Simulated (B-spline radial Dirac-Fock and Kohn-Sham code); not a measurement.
## Magnetic form factor of the 5f shell of U

System: the U atom in the configuration [Rn] 5f1 6d3 7s2 (an excited configuration).

Input of the calculation (task.json; shells as n, l, electrons):

```json
{"items": [{
  "Z": 92,
  "q": 0,
  "cfg": [[1, 0, 2], [2, 0, 2], [2, 1, 6], [3, 0, 2], [3, 1, 6], [3, 2, 10], [4, 0, 2], [4, 1, 6], [4, 2, 10], [4, 3, 14], [5, 0, 2], [5, 1, 6], [5, 2, 10], [5, 3, 1], [6, 0, 2], [6, 1, 6], [6, 2, 3], [7, 0, 2]],
  "A": 238,
  "rrms": 5.8571,
  "do": ["scatter"],
  "s": [0.0, 0.05, 0.1, 0.15, 0.2, 0.25, 0.3, 0.35, 0.4, 0.45, 0.5, 0.6, 0.7, 0.8, 0.9, 1.0, 1.1, 1.2, 1.4, 1.6, 1.8, 2.0, 2.5, 3.0, 3.5, 4.0, 5.0, 6.0],
  "pz": [0, 0.1, 0.14, 0.2, 0.28, 0.39, 0.54, 0.76, 1.1, 1.5, 2.1, 3.0, 4.2, 5.9, 8.2, 12.0, 16.0, 23.0, 32.0, 45.0, 63.0],
  "hv_scatter": [5000, 8047.8, 10000, 30000, 100000, 200000, 500000, 1000000]
}]}
```

Run with: `python xray_run.py task.json out`

These are calculated numbers from a radial atomic solver; the model is Dirac-Fock orbitals of the configuration average with a finite nucleus. ⟨j_K⟩ is the integral of the 5f radial density with the spherical Bessel function j_K(4πsr), s = sin θ/λ.

| s (Å⁻¹) | ⟨j0⟩ | ⟨j2⟩ | ⟨j4⟩ | ⟨j6⟩ |
| --- | --- | --- | --- | --- |
| 0 | 1.0000 | 0.0000 | 0.0000 | 0.0000 |
| 0.05 | 0.9631 | 0.0146 | 0.0001 | 0.0000 |
| 0.1 | 0.8615 | 0.0534 | 0.0015 | 0.0000 |
| 0.15 | 0.7178 | 0.1039 | 0.0062 | 0.0003 |
| 0.2 | 0.5586 | 0.1528 | 0.0159 | 0.0013 |
| 0.25 | 0.4059 | 0.1904 | 0.0301 | 0.0035 |
| 0.3 | 0.2736 | 0.2120 | 0.0473 | 0.0075 |
| 0.35 | 0.1679 | 0.2177 | 0.0650 | 0.0133 |
| 0.4 | 0.0895 | 0.2100 | 0.0813 | 0.0205 |
| 0.45 | 0.0355 | 0.1926 | 0.0945 | 0.0287 |
| 0.5 | 0.0015 | 0.1693 | 0.1037 | 0.0371 |
| 0.6 | -0.0250 | 0.1170 | 0.1100 | 0.0524 |
| 0.7 | -0.0212 | 0.0701 | 0.1029 | 0.0631 |
| 0.8 | -0.0072 | 0.0352 | 0.0876 | 0.0680 |
| 0.9 | 0.0069 | 0.0129 | 0.0691 | 0.0674 |
| 1 | 0.0170 | 0.0008 | 0.0509 | 0.0627 |
| 1.1 | 0.0225 | -0.0041 | 0.0350 | 0.0554 |
| 1.2 | 0.0241 | -0.0045 | 0.0223 | 0.0468 |
| 1.4 | 0.0203 | 0.0004 | 0.0062 | 0.0298 |
| 1.6 | 0.0131 | 0.0063 | -0.0004 | 0.0163 |

Radial moments of the shell: ⟨r²⟩ = 2.047, ⟨r⁴⟩ = 8.165, ⟨r⁶⟩ = 61.29 in powers of bohr.
